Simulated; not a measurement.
Reactions of CH5BOS2, SMILES `COB(S)S`.

Program: an electronic-structure code. Geometries: PBE0-D4/def2-TZVP. ΔE: electronic, gas phase. CCSD(T)/CBS is the MP2 limit (def2-TZVPP, def2-QZVPP) plus CCSD(T) − MP2 in def2-TZVPP, frozen cores. Small cases extrapolate CCSD(T) itself. DFT in def2-TZVPP. No spin–orbit coupling; open shells (•) take unrestricted orbitals. Spin–orbit coupling would lower the free atoms: a little for B, C, O, S. For Br outer-core shells are correlated without core-valence functions, so the limit isn't a true one: a few kJ/mol of doubt a bond, and 10 to 20 or more in all where bonds break to atoms. Scalar relativity is left out up to krypton. One conformer a species, not always the lowest.

```csv
reaction,MP2/CBS(def2) (eV),r2SCAN-D4 (eV),ωB97X-V (eV),ωB97M-V (eV),CCSD(T)/CBS(def2) (eV)
`COB(S)S` + H₂ → `SBS` + CH₃OH,1.03,1.00,0.95,0.97,0.96
`COB(S)S` + H₂ → `COBS` + H₂S,0.54,0.50,0.40,0.41,0.43
`COB(S)S` + HBr → `COB(S)Br` + H₂S,-0.17,-0.11,-0.12,-0.13,-0.15
`COB(S)S` + `O[SiH3]` → `[SiH3]OB(S)S` + CH₃OH,0.07,0.06,0.06,0.06,0.05
`COB(S)S` → `SBS` + `C=O`,2.35,2.31,2.29,2.27,2.25
`COB(S)S` → `S[B]S`• + `C[O]`•,6.34,5.40,5.78,5.85,5.92
`COB(S)S` → B• + C• + 5 H• + O• + 2 S•,39.31,38.91,38.74,38.86,38.50
`COB(S)S` + H₂O → `COB(O)S` + H₂S,-0.50,-0.61,-0.65,-0.65,-0.58
`COB(S)S` + CH₃OH → `COB(S)OC` + H₂S,-0.59,-0.64,-0.67,-0.69,-0.65
`COB(S)S` + HCl → `SB(S)Cl` + CH₃OH,0.39,0.42,0.45,0.44,0.43
```

Largest T1 diagnostic: 0.019, for `C[O]`•.

Extrapolated directly: `COB(S)S` → B• + C• + 5 H• + O• + 2 S•; `COB(S)S` + H₂O → `COB(O)S` + H₂S.

Wall times of runs on species here (2 to 13 atoms): PBE0-D4/def2-TZVPP single point (18 runs), 0.05 to 7.5 s each on 2 to 4 threads, plus one NVIDIA H100 GPU for one of the runs; PBE0-D4/def2-TZVP vibrational analysis (14 runs), 0.15 s to 3 min each on 2 to 4 threads. They ran on AMD EPYC 7R13 or Arm Neoverse V1 (where recorded). Some hosts and some GPUs were shared with other jobs. The program was a development build.
